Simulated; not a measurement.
`O=CB[SiH3]` + `CN[SiH2]F` → `CN([SiH3])[SiH2]F` + `BC=O`  (cleavage of the Si–B bond)

Gas-phase electronic energies from the program, PBE0-D4/def2-TZVP geometries. CCSD(T)/CBS is the MP2 limit (def2-TZVPP, def2-QZVPP) plus CCSD(T) − MP2 in def2-TZVPP, frozen cores. DFT in def2-TZVPP. B3LYP here is the variant with VWN-RPA as its local correlation; programs differ in this. One conformer a species, not always the lowest.

```csv
level,ΔE (kcal/mol),difference from CCSD(T)/CBS
PBE-D4,-9.6,5.0
r2SCAN-D4,-12.1,2.5
PBE0-D4,-11.3,3.3
B3LYP-D4,-13.7,0.9
ωB97X-V,-13.8,0.8
ωB97M-V,-14.8,-0.2
B2PLYP,-14.0,0.6
PBE,-8.5,6.1
r2SCAN,-11.9,2.7
PBE0,-10.4,4.2
B3LYP,-12.0,2.6
HF/def2-TZVPP,-16.2,-1.6
MP2/def2-TZVPP,-16.8,-2.2
SCS-MP2/def2-TZVPP,-16.9,-2.3
CCSD/def2-TZVPP,-14.8,-0.2
CCSD(T)/def2-TZVPP,-14.6,0.0
HF/def2-QZVPP,-16.5,-1.9
MP2/def2-QZVPP,-16.9,-2.3
SCS-MP2/def2-QZVPP,-16.9,-2.3
HF/CBS(def2),-16.6,-2.0
MP2/CBS(def2),-16.7,-2.1
CCSD/CBS(def2),-14.8,-0.2
CCSD(T)/CBS,-14.6,0
```

Largest T1 diagnostic among the species: 0.021, so the coupled-cluster value is less sure than usual.

The D4 term adds −1.7 kcal/mol with B3LYP and −0.9 kcal/mol with PBE0; it sums over pairs of atoms, weighted by their polarisabilities, and B3LYP, whose exchange is more repulsive, gets the larger term. From PBE to PBE0 (25 % exact exchange), in def2-TZVPP and without D4, ΔE moves by −1.8 kcal/mol.

CCSD(T)/CBS has its own doubt, a few kJ/mol and more with outer-core shells, so smaller differences from it don't rank the levels.

Wall-clock times of runs on species here (6 to 13 atoms): PBE-D4/def2-TZVPP single point (4 runs), 1.1 to 3.2 s each on 2 to 4 threads; PBE0-D4/def2-TZVP vibrational analysis (3 runs), 29 s to 3.2 min each on 2 threads. They ran on various AMD EPYC, Arm Neoverse and Intel Xeon processors. The hosts were shared, and the program was a development build.
